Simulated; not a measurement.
Reaction (ligand exchange at a Mo–Cl bond): `[O]=[Mo](=[O])([F])[Cl]` + CH₃OH → `C[O][Mo](=[O])(=[O])[F]` + HCl

Program: an electronic-structure code. Geometries: PBE0-D4/def2-TZVP. ΔE: electronic, gas phase. CCSD(T)/CBS adds triple-zeta CCSD(T) − MP2 to the extrapolated MP2 energy (def2 sets, frozen cores). This one scheme is used for every species. def2 core potentials past Kr. For Mo outer-core shells are correlated without core-valence functions, which leaves a few kJ/mol of doubt a bond. Each species was taken in one conformer, which may not be the lowest.

```tsv
species	CCSD(T)/CBS(def2) energy (Eh)
`[O]=[Mo](=[O])([F])[Cl]`	-778.22574
CH₃OH	-115.61712
`C[O][Mo](=[O])(=[O])[F]`	-433.45599
HCl	-460.38127
```

Q: Work out ΔE.

A: ΔE = (-433.45599) + (-460.38127) − (-778.22574) − (-115.61712) = 0.00560 Eh = +3.5 kcal/mol.

Largest T1 diagnostic among the species: 0.024, so the coupled-cluster value is less sure than usual.

At CCSD(T), def2-SVP lies −3.8 kcal/mol from the extrapolated value and def2-TZVPP −1.0 kcal/mol. Leaving LDA and LC-ωPBE aside and taking each functional with its dispersion term where it has one, the values, not all of them listed here, spread over 3.8 kcal/mol, from CAM-B3LYP-D4 to PBE-QIDH. LDA lies −1.8 kcal/mol from PBE without D4.

Wall-clock times of runs on species here (2 to 9 atoms): PBE0-D4/def2-TZVPP single point (4 runs), 0.2 to 3.7 s each; CCSD(T)/def2-TZVPP single point (4 runs), 0.25 s to 8.4 min each. They ran on 2 to 4 threads of Arm Neoverse V1 (where recorded). Some hosts were shared, so the times are rough. The program was a development build.
